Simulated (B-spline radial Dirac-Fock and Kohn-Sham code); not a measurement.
## Magnetic form factor of the 4f shell of No⁵²⁺

System: No⁵²⁺ in the configuration [Kr] 4d10 4f4.

Level of theory: Dirac-Fock densities; a radial atomic solver. ⟨j_K⟩ is the integral of the 4f radial density with the spherical Bessel function j_K(4πsr), s = sin θ/λ.

Hund's rules give S = 2, L = 6, J = 4 for 4f4, so g = 0.600, and the dipole approximation is F = ⟨j0⟩ + C₂⟨j2⟩ with C₂ = (2 − g)/g = 2.333.

```tsv
s (Å⁻¹)	⟨j0⟩	⟨j2⟩	⟨j4⟩	⟨j6⟩	F (dipole)
0	1.0000	0.0000	0.0000	0.0000	1.0000
0.09	0.9955	0.0018	0.0000	0.0000	0.9997
0.1	0.9944	0.0022	0.0000	0.0000	0.9996
0.13	0.9905	0.0038	0.0000	0.0000	0.9994
0.16	0.9857	0.0057	0.0000	0.0000	0.9990
0.19	0.9799	0.0080	0.0000	0.0000	0.9986
0.23	0.9707	0.0117	0.0001	0.0000	0.9979
0.28	0.9569	0.0171	0.0001	0.0000	0.9968
0.35	0.9334	0.0263	0.0003	0.0000	0.9947
0.42	0.9054	0.0371	0.0006	0.0000	0.9919
0.52	0.8585	0.0549	0.0013	0.0000	0.9865
0.63	0.7989	0.0769	0.0026	0.0001	0.9782
0.77	0.7140	0.1068	0.0054	0.0002	0.9632
0.94	0.6032	0.1431	0.0109	0.0005	0.9371
1.15	0.4648	0.1829	0.0212	0.0015	0.8916
1.4	0.3125	0.2167	0.0379	0.0040	0.8182
```

Radial moments of the shell: ⟨r²⟩ = 0.07623, ⟨r⁴⟩ = 0.009134, ⟨r⁶⟩ = 0.001587 in powers of bohr.

Values without a named source are computed, but for edge energies of neutral atoms, which are taken from tables.
